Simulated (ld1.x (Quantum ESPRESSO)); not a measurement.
Transferability test, TM semilocal potential for Lu

ld1.x (Quantum ESPRESSO) 7.5 input, shortened:

```
&input
   title='Lu', zed=71., rel=1, dft='PBE', iswitch=3,
   config='[Xe] 4f14 5d1 6s1 6p1'
 /
 &inputp
   pseudotype=1, tm=.true., lloc=2,
   nlcc=.true., new_core_ps=.true.
 /
4
5S  1  0   2.00   0.00  1.45  1.45  0.0
5P  2  1   6.00   0.00  1.40  1.40  0.0
4F  4  3  14.00   0.00  0.75  0.75  0.0
5D  3  2   1.00   0.00  2.72  2.72  0.0
 &test
   configts(1)='4f14 5s2 5p6 5d1 6s1 6p1'
 /
```

Occupied shells without a wave of their own: 6p, 6s. They enter only through the test configuration that unscreens the potential, and ld1.x also counts them in the model core charge.

Energies are relative to the spin-unpolarised reference configuration 4f14 5s2 5p6 5d1 6s1 6p1; without spin polarisation the order of configurations can differ from experiment.

ld1.x takes every shell without a wave as core, so the model core holds the 6p, 6s electrons as well and exchange and correlation see them twice. This cancels in the reference configuration, but the file is broken for other ones, and its errors say nothing about a proper core correction.

```csv
valence configuration,charge,ΔE all-electron (eV),error AE − PS (meV)
4f14 5s2 5p6 5d1 6s2 6p0,0,-3.419,+136
4f14 5s2 5p6 5d1 6s1 6p0,+1,3.946,-173
4f14 5s2 5p6 5d1 6s0 6p0,+2,17.225,-828
4f14 5s2 5p6 5d0 6s0 6p0,+3,37.182,-1199
4f14 5s2 5p6 5d1.5 6s1.5 6p0,0,-1.939,+54
4f14 5s2 5p6 5d1 6s0 6p1,+1,8.193,-315
4f14 5s1 5p6 5d1 6s2 6p0,+1,63.645,+107
```

Levels in the configuration 4f14 5s2 5p6 5d1 6s2 6p0:

```
level  all-electron (eV)  pseudo (eV)
   4f             -9.624       -9.571
   5s            -61.059      -61.041
   5p            -31.661      -31.650
   5d             -1.749       -1.745
   6s             -4.659       -4.819
```

Run time: the calculation behind this took 3.7 s of wall time on one thread (processor not recorded).
